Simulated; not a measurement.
The dubnium ion Db+, configuration [Rn] 5f14 6d3 7s1 (not the ground configuration).

Calculated with a radial shooting solver on a logarithmic mesh with Libxc functionals: Dirac Kohn-Sham, PBE, spin-unpolarised, spherical densities, finite nucleus; open shells are shared between the two j in proportion to 2j + 1; Fermi nuclear charge, rms radius 5.96 fm (estimated from 0.836 A^(1/3) + 0.57 fm).

Energy parts (hartree):
| part | energy |
|---|---|
| total | -39718.8377 |
| kinetic | 53121.9172 |
| electron-nucleus | -106673.2570 |
| Hartree | 14449.4859 |
| exchange-correlation | -616.9838 |

Orbitals (lengths in bohr, moments of r in powers of bohr; r(max) is where P^2 peaks):
| orbital | occ. | eigenvalue (hartree) | r(max) | <r^2> |
|---|---|---|---|---|
| 1s1/2 | 2 | -5919.670 | 0.006218 | 0.0001759 |
| 2s1/2 | 2 | -1166.528 | 0.03911 | 0.002528 |
| 2p1/2 | 2 | -1132.701 | 0.02654 | 0.001673 |
| 2p3/2 | 4 | -854.4545 | 0.03734 | 0.002825 |
| 3s1/2 | 2 | -306.6594 | 0.1116 | 0.01652 |
| 3p1/2 | 2 | -290.5428 | 0.1021 | 0.01457 |
| 3p3/2 | 4 | -224.2707 | 0.1232 | 0.02056 |
| 3d3/2 | 4 | -199.0023 | 0.09369 | 0.01516 |
| 3d5/2 | 6 | -186.8047 | 0.09903 | 0.01671 |
| 4s1/2 | 2 | -84.24737 | 0.2470 | 0.07477 |
| 4p1/2 | 2 | -76.56670 | 0.2417 | 0.07317 |
| 4p3/2 | 4 | -58.18792 | 0.2809 | 0.09801 |
| 4d3/2 | 4 | -46.14766 | 0.2671 | 0.09431 |
| 4d5/2 | 6 | -42.99066 | 0.2777 | 0.1016 |
| 4f5/2 | 6 | -27.13448 | 0.2295 | 0.08959 |
| 4f7/2 | 8 | -26.23295 | 0.2340 | 0.09290 |
| 5s1/2 | 2 | -20.37215 | 0.4977 | 0.2983 |
| 5p1/2 | 2 | -17.08528 | 0.5051 | 0.3140 |
| 5p3/2 | 4 | -12.11972 | 0.5815 | 0.4205 |
| 5d3/2 | 4 | -7.32140 | 0.6089 | 0.4942 |
| 5d5/2 | 6 | -6.59780 | 0.6319 | 0.5360 |
| 6s1/2 | 2 | -3.32206 | 1.025 | 1.387 |
| 6p1/2 | 2 | -2.27823 | 1.096 | 1.676 |
| 6p3/2 | 4 | -1.44703 | 1.310 | 2.499 |
| 5f5/2 | 6 | -1.18396 | 0.7158 | 0.9427 |
| 5f7/2 | 8 | -1.06152 | 0.7309 | 1.004 |
| 7s1/2 | 1 | -0.46955 | 2.574 | 9.800 |
| 6d3/2 | 1.2 | -0.38845 | 1.743 | 5.969 |
| 6d5/2 | 1.8 | -0.34180 | 1.865 | 6.959 |

The highest occupied level is 6d5/2 at -9.301 eV. The electron density at the nucleus is 1.878e+07 e/bohr^3. The density falls to 0.001 e/bohr^3 at r = 4.46 bohr. Summed over all electrons, <r^2> = 70.68 bohr^2, which gives a Langevin (diamagnetic) susceptibility term of -56 x 10^-6 cm^3/mol.

The run behind this took 0.23 s of wall time on one thread (processor not recorded).
